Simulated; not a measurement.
The input:
Input:
```yaml
crystal:
  periodic: [false, false, false]
  atoms:
    - {symbol: B, position_ang: [-0.03030349, 0.10381084, -0.97323285]}
    - {symbol: Cl, position_ang: [-1.69095258, 0.45738449, -1.05074329]}
    - {symbol: H, position_ang: [0.61045599, 0.06845146, -1.95215427]}
    - {symbol: Se, position_ang: [0.84052215, -0.24314466, 0.67993066]}
    - {symbol: H, position_ang: [-0.29049795, -0.09612349, 1.56331193]}
basis:
  gaussian:
    orbitals: STO-3G
hamiltonian:
  xc: hf
magnetization: {spin_polarized: false}
correlation: {active_space: {window: {electrons: 4, orbitals: 3}}}
```

Problem. Predict the number of basis functions from CASSCF(4,3)/STO-3G.

Solution. 34

Problem. What total energy does CASSCF(4,3)/STO-3G give?

Solution. -2853.7451 Eh
